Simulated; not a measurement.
Q: These are the eigenvalues of the occupied orbitals of an atom or ion with whole-number occupations (eV). All-electron calculation, Dirac Kohn-Sham, LDA (Slater exchange, Perdew-Wang correlation), spin-unpolarised, spherical densities, finite nucleus; Fermi nuclear charge, rms radius of each element as measured or else 0.836 A^(1/3) + 0.57 fm. Program: a radial shooting solver on a logarithmic mesh with Libxc functionals.

| orbital | eigenvalue |
|---|---|
| 1s1/2 | -128330.6 |
| 2s1/2 | -24419.20 |
| 2p1/2 | -23620.88 |
| 2p3/2 | -18887.01 |
| 3s1/2 | -6298.146 |
| 3p1/2 | -5926.159 |
| 3p3/2 | -4823.420 |
| 3d3/2 | -4228.930 |
| 3d5/2 | -4010.551 |
| 4s1/2 | -1692.309 |
| 4p1/2 | -1521.066 |
| 4p3/2 | -1227.009 |
| 4d3/2 | -953.2440 |
| 4d5/2 | -899.9321 |
| 4f5/2 | -539.2069 |
| 4f7/2 | -524.7990 |
| 5s1/2 | -433.5910 |
| 5p1/2 | -364.3408 |
| 5p3/2 | -290.0776 |
| 5d3/2 | -187.5693 |
| 5d5/2 | -176.2966 |
| 6s1/2 | -109.6196 |
| 6p1/2 | -87.2844 |
| 6p3/2 | -72.3742 |
| 5f5/2 | -63.9978 |
| 5f7/2 | -62.2612 |
| 6f5/2 | -20.4131 |
| 6f7/2 | -20.2427 |

Which element is it, and in what charge state? The configuration may be excited. Open shells, if any, are shared by 2j + 1.

A: Z = 96, curium, charge +4: Cm4+ in [Rn] 5f4 6f2. The list shows which subshells hold electrons but not how many an open one holds; the 1s level, -4716.1 hartree, gives Z - s = 97.1 by -(Z - s)^2/2, which with screening and relativity narrows Z to a few neighbours, and the depths of the outer levels then fix element, charge and occupations together.

The calculation behind this took 0.19 s (wall time) on one thread (processor not recorded).
